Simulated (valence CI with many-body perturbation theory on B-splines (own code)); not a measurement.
**Bk²⁶⁺: key properties**

Level of theory: valence CI with perturbative core correlation (CI+MBPT): three valence electrons over a frozen Dirac-Fock core [Xe] 4f14, radial functions for each j: 7 s, 7 p, 8 d, 6 f, 4 g, 1 h, with the one-electron correlation potential Σ1, the two-electron term Σ2, the three-electron term Σ3, Breit, model QED; selected CI, second order for the rest, scaled by the run's own slope (own B-spline code, finite nucleus).

The last digits are not significant, and no measured levels were compared; by estimate large intervals hold to a few tenths of a per cent, small ones and those within an open d or f shell to about a per cent. Only levels of the ground parity were solved; by the run's estimate the other parity begins above the list, which can be wrong where configurations are misplaced.

Levels are named by their leading jj configuration (3d3/2^4 stands for four electrons in 3d with j = 3/2), which in mixed levels can hold well under half, so a name can repeat and another be missing.

Rates and lifetimes use the calculated energies. Strong lines usually hold to 10 to 20 %, long lifetimes can be off by a factor of two.

Q: What is the ground level?

A: (5d3/2^3) J=3/2, composition 46 % 5d³ ⁴F + 38 % 5d³ ²D + 11 % 5d³ ²P, g = 0.717.

Q: How well does LS coupling describe the low levels?

A: Among the lowest 19 levels the leading LS term, summed over configurations, holds 57 % on average. For single configurations the figures are 57 % in LS and 98 % in jj coupling. Terms mix most in the J = 3/2 level at 119430 cm⁻¹, where the leading one holds 39 %.

Q: What is the ionisation energy?

A: 734.39 eV; NIST lists 733 ± 4 eV (theoretical).

Time and hardware: the run behind this took 62 s (wall time) on one thread of Arm Neoverse V1. The host was shared with other jobs, which can slow a run.
